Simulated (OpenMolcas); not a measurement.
## Rn VI: effect of the active space

```yaml
Program: OpenMolcas
Method: MS-CASPT2 or its RAS form, IPEA 0.25 Eh, imaginary shift 0.1 Eh
Basis: ANO-RCC-VQZP
Scalar_Hamiltonian: DKH2, point nucleus
Spin-orbit_coupling: RASSI with atomic mean-field integrals over the reference wave functions, term energies averaged over their components
```

A. 3 electrons in 4 orbitals (6s 6p); 2S+1 = 4 odd, 1 root; 2S+1 = 2 odd, 11 roots; 2S+1 = 4 even, 3 roots; 2S+1 = 2 even, 9 roots; closed shells correlated: 5d; CASPT2 step roughly 9 core-seconds
B. 3 electrons in 8 orbitals (6s 6p 7s 7p); 2S+1 = 4 odd, 1 root; 2S+1 = 2 odd, 11 roots; 2S+1 = 4 even, 3 roots; 2S+1 = 2 even, 9 roots; closed shells correlated: 5d; CASPT2 step of the order of 15 core-seconds
C. 3 electrons in 9 orbitals (RAS2 6s 6p; RAS3 6d, at most 2 electrons); 2S+1 = 4 odd, 1 root; 2S+1 = 2 odd, 11 roots; 2S+1 = 4 even, 3 roots; 2S+1 = 2 even, 9 roots; closed shells correlated: 5d; CASPT2 step roughly 20 core-seconds

Energies in eV above 6s² 6p ²P°_1/2.

```csv
Level,A,B,C
6s² 6p ²P°_1/2,0.0000,0.0000,0.0000
6s² 6p ²P°_3/2,4.708,4.794,4.676
6s 6p² ⁴P_1/2,13.692,13.858,13.749
6s 6p² ⁴P_3/2,16.810,16.921,16.850
6s 6p² ⁴P_5/2 [56 %],17.842,17.917,18.133
6s 6p² ²D_3/2,19.597,19.376,19.623
6s 6p² ²P_1/2,20.513,20.452,20.579
```

Among A to C the level of the table that moves most is 6s 6p² ⁴P_5/2 [56 %], by 2400 cm-1 (lowest in A, highest in C). Moves below CASPT2's spread within the term are not significant.

CASPT2 does not keep the components of a term degenerate, so their means are used; among the terms shown or strongly mixed into the levels shown the widest spread is 1200 cm-1 (6s 6p² ²D, A). Over all roots computed the reference weight is 0.84 to 0.95 in A, 0.83 to 0.95 in B; the roots of lowest weight are the least certain, and an intruder state may touch them. Spin-orbit splittings of 6p shells tend to come out small when the coupling is added on scalar orbitals. Terms of s pⁿ other than that of highest spin mix with s² pⁿ⁻² d, which this space lacks; all of them can be thousands of cm-1 off, and some have no real level of that name (holds for A; B). The run also gave levels led by 6s² 7p, which use shells meant for correlation; these and all levels above them are left out (holds for B). The run also gave levels led by 6s 6p 6d, which use shells meant for correlation; these and all levels above them are left out (holds for C). Some terms mix strongly with configurations of 6d, whose occupation reaches 0.23 (6s 6p² ²D) (holds for C). Only configurations of the active space appear. Levels that lie high or do not pair safely by name in every column are left out.

A share in square brackets marks a mixed level and gives the weight of the term that names it, the lowest over the columns. ° marks odd parity.
